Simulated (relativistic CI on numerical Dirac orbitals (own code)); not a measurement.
**Radial parameters of Og XVI**

Computed by Dirac-Coulomb-Breit CI, KLI orbitals optimised for each configuration, a model potential for QED, unscaled Slater integrals (own radial code, finite nucleus).

Slater integrals F^k, G^k are unscaled and averaged over j, outside the closed core [Xe] 4f14 5d10 5f14 6s2; ζ comes from projecting the Hamiltonian with its Breit term on Σ l·s of the shell.

- 6p6 6d3: F^2(6d,6d) = 95702, F^4(6d,6d) = 66517, ζ(6d) = 29530 cm⁻¹; <r>(6d) = 1.128, <r^2>(6d) = 1.415 (bohr units).
- 6p6 6d2 7s: F^2(6d,6d) = 95755, F^4(6d,6d) = 66534, ζ(6d) = 29813, G^2(6d,7s) = 45372 cm⁻¹; <r>(6d) = 1.126, <r^2>(6d) = 1.411, <r>(7s) = 1.434, <r^2>(7s) = 2.268 (bohr units).
- 6p6 6d2 6f: F^2(6d,6d) = 95739, F^4(6d,6d) = 66520, ζ(6d) = 29882, F^2(6d,6f) = 79144, F^4(6d,6f) = 52891, G^1(6d,6f) = 90371, G^3(6d,6f) = 58003, G^5(6d,6f) = 42615, ζ(6f) = 3487.8 cm⁻¹; <r>(6d) = 1.127, <r^2>(6d) = 1.412, <r>(6f) = 1.398, <r^2>(6f) = 2.183 (bohr units).

Problem. Give the Racah parameters of the d shell in 6p6 6d3.

Solution. B = F²/49 − 5F⁴/441 = 1199 cm⁻¹ and C = 35F⁴/441 = 5279 cm⁻¹.

Averages of the first 10 configurations, taken without configuration mixing, which lowers the lowest level and can move excited configurations by several eV; other configurations of the list can lie among them:

```
Configuration  Parity  States  Average energy above the lowest level (eV)
      6p6 6d3    even     120                                        17.7
   6p6 6d2 7s    even      90                                        50.0
   6p6 6d2 6f     odd     630                                        96.6
      6p5 6d4     odd    1260                                       120.2
   6p6 6d2 7p     odd     270                                        89.4
   6p6 6d2 5g    even     810                                        94.9
 6p6 6d 7s 7p     odd     120                                       122.1
 6p6 6d 6f 7s     odd     280                                       130.0
   6p6 6d2 6g    even     810                                       160.7
 6p6 6d 5g 7p     odd    1080                                       165.6
```

Timing: the calculation behind this needed 5.1 s on one thread of Arm Neoverse V2. The host was shared with other jobs, which can slow a run.
